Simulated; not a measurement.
Species: Fr4+. Configuration: [Hg] 6p3. All-electron calculation, scalar-relativistic Kohn-Sham, HCTH/407, spin-polarised, spherical densities, finite nucleus; open shells are filled with parallel spins first (spin-orbit coupling, left out, can overturn this in heavy ions); Fermi nuclear charge, rms radius 5.6951 fm. Program: a radial shooting solver on a logarithmic mesh with Libxc functionals.

Unscreened Slater integrals over Kohn-Sham orbitals (hartree). They are taken over the spin-up orbitals.

F0(6p,6p): 0.45308
F2(6p,6p): 0.25180
F0(6p,6s): 0.48708
G1(6p,6s): 0.31265
F0(6p,5d): 0.54591
F2(6p,5d): 0.18920
G1(6p,5d): 0.063299
G3(6p,5d): 0.058705
F0(6p,5p): 0.56039
F2(6p,5p): 0.15803
G0(6p,5p): 0.028051
G2(6p,5p): 0.038630
F0(6s,6s): 0.53528
F0(6s,5d): 0.62663
G2(6s,5d): 0.11849
F0(6s,5p): 0.64795
G1(6s,5p): 0.055835
F0(5d,5d): 0.87761
F2(5d,5d): 0.46461
F4(5d,5d): 0.31446
F0(5d,5p): 0.95509
F2(5d,5p): 0.49506
G1(5d,5p): 0.61289
G3(5d,5p): 0.38496
F0(5p,5p): 1.0628
F2(5p,5p): 0.57427

Derived for the open shells (J is the average intra-shell exchange parameter used in DFT+U). 6p: J = F2/5 = 0.05036 hartree.

The calculation behind this took 0.32 s on one thread (processor not recorded).
